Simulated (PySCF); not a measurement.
Compound: Hf(C5H4BH2)Cl3, C5H6BCl3Hf (singlet state).
Bonds: Hf1–C2, Hf1–C4, Hf1–C5, Hf1–C6, Hf1–C7, Hf1–Cl14, Hf1–Cl15, Hf1–Cl16, C2–B3, C2–C4, C2–C7, C4–C5, C5–C6, C6–C7. Hydrogens: H8, H9 on B3; H10 on C4; H11 on C5; H12 on C6; H13 on C7.

The calculation used PBE0-D3(BJ)/def2-SVP geometry optimisation, gas phase, def2 core potentials past Kr in PySCF 2.14.0.

(1) How far are the bound atoms from Hf1?

(2) List the angles at Hf1, the widest 15.

(3) Describe the arrangement about Hf1 in numbers.

(4) What are the other bond lengths?

(5) Give some angles away from the centre.

(6) What are the rotational constants (commonest isotopes, rigid rotor)?

Answers

(1) 8 atoms: Cl16 2.349 Å, Cl14 2.350 Å, Cl15 2.351 Å, C2 2.471 Å, C4 2.496 Å, C7 2.497 Å, C5 2.530 Å, C6 2.530 Å. The nearest atom not counted as bound is H10, at 3.15 Å (others tie with it).

(2) 
```
        angle  degrees  distance of the outer atoms (Å)
  C2–Hf1–Cl15    140.8                             4.54
  C6–Hf1–Cl16    139.7                             4.58
  C5–Hf1–Cl14    138.5                             4.56
  C4–Hf1–Cl14    131.9                             4.43
  C7–Hf1–Cl16    130.6                             4.40
  C7–Hf1–Cl15    117.9                             4.15
  C4–Hf1–Cl15    115.7                             4.10
  C5–Hf1–Cl16    108.8                             3.97
  C6–Hf1–Cl14    106.9                             3.92
Cl14–Hf1–Cl15    106.0                             3.75
Cl14–Hf1–Cl16    105.4                             3.74
Cl15–Hf1–Cl16    105.2                             3.73
  C2–Hf1–Cl14     98.3                             3.65
  C2–Hf1–Cl16     97.1                             3.61
  C6–Hf1–Cl15     88.2                             3.40
```

(3) Angles from 32.4° to 140.8°. Some of the bound atoms are bonded to each other. The Hf–C distances aren't all alike: 2.471 to 2.530 Å.

(4) C2–B3 1.538 Å; C2–C4, C2–C7 1.437 Å; C4–C5, C6–C7 1.403 Å; C5–C6 1.429 Å. (A selection.)

(5) Hf1–C2–B3 116.5°, Hf1–C2–C4 74.1°, B3–C2–C4 127.0°, C4–C2–C7 106.0°, Hf1–C4–C2 72.2°, Hf1–C4–C5 75.1°, C2–C4–C5 109.0°, Hf1–C5–C4 72.5°, Hf1–C5–C6 73.6°, C4–C5–C6 108.0°.

(6) A = 762.3, B = 644.0, C = 601.5 MHz: an asymmetric top.

Point group: near Cs, missed by 0.14 Å at most; the miss may be what the optimiser left on a soft mode. Charge 0, singlet. No frequency check.

Timing: the PBE0-D3(BJ)/def2-SVP geometry optimisation behind this (16 atoms in its input) took 7 min of wall time on one thread of Arm Neoverse V1, with a peak memory of 1.3 GiB. The host was shared, so the time is rough.
